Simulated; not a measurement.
Reactions of `O[SiH2][SiH2][SiH2]Cl`.

Program: an electronic-structure code. Geometries: PBE0-D4/def2-TZVP. ΔE: electronic, gas phase. CCSD(T)/CBS adds triple-zeta CCSD(T) − MP2 to the extrapolated MP2 energy (def2 sets, frozen cores). This one scheme is used for every species. Functionals use def2-TZVPP. Open shells (•) are unrestricted, without spin–orbit coupling. def2 core potentials past Kr. For Ge, Te outer-core shells are correlated without core-valence functions, which leaves a few kJ/mol of doubt a bond. Scalar relativity is left out up to krypton. Each species was taken in one conformer, which may not be the lowest.

| reaction | ωB97X-V (eV) | HF/CBS(def2) (eV) | CCSD(T)/CBS(def2) (eV) |
| --- | --- | --- | --- |
| `O[SiH2][SiH2][SiH2]Cl` + PH₃ → `O[SiH2][SiH2]P` + `[SiH3]Cl` | -0.19 | -0.25 | -0.20 |
| `O[SiH2][SiH2][SiH2]Cl` + `N[SiH3]` → `[SiH3]N[SiH2][SiH2]Cl` + `O[SiH3]` | -0.52 | -0.67 | -0.54 |
| `O[SiH2][SiH2][SiH2]Cl` → `O[SiH2]`• + `[SiH2][SiH2]Cl`• | 3.41 | 2.37 | 3.38 |
| `O[SiH2][SiH2][SiH2]Cl` + H₂ → `O[SiH2][SiH3]` + `[SiH3]Cl` | -0.17 | -0.51 | -0.13 |
| `O[SiH2][SiH2][SiH2]Cl` + H₂Te → `O[SiH2][TeH]` + `[SiH3][SiH2]Cl` | -0.65 | -0.76 | -0.70 |
| `O[SiH2][SiH2][SiH2]Cl` + `[SH][GeH3]` → `Cl[SiH2][S][GeH3]` + `O[SiH2][SiH3]` | -0.60 | -0.65 | -0.64 |
| `O[SiH2][SiH2][SiH2]Cl` + `N[SiH2][SiH3]` → `[SiH3][SiH2]N[SiH2]Cl` + `O[SiH2][SiH3]` | -0.71 | -0.83 | -0.73 |
| `O[SiH2][SiH2][SiH2]Cl` + `NC[SiH3]` → `[SiH3]CN[SiH2]Cl` + `O[SiH2][SiH3]` | -0.64 | -0.79 | -0.65 |
| `O[SiH2][SiH2][SiH2]Cl` + `C=C` → `C=C[SiH2][SiH2]Cl` + `O[SiH3]` | 0.01 | -0.11 | -0.01 |
| `O[SiH2][SiH2][SiH2]Cl` + H₂O → `O[SiH2][SiH2]Cl` + `O[SiH3]` | -0.83 | -1.12 | -0.79 |

Largest T1 diagnostic: 0.015, for `O[SiH2]`•.

Wall times of runs on species here (2 to 13 atoms): PBE0-D4/def2-TZVPP single point (24 runs), 0.05 to 10 s each; PBE0-D4/def2-TZVP vibrational analysis (20 runs), 0.15 s to 6.3 min each. They ran on 2 to 4 threads of various AMD EPYC, Arm Neoverse and Intel Xeon processors (where recorded). Some hosts were shared, and the program was a development build.
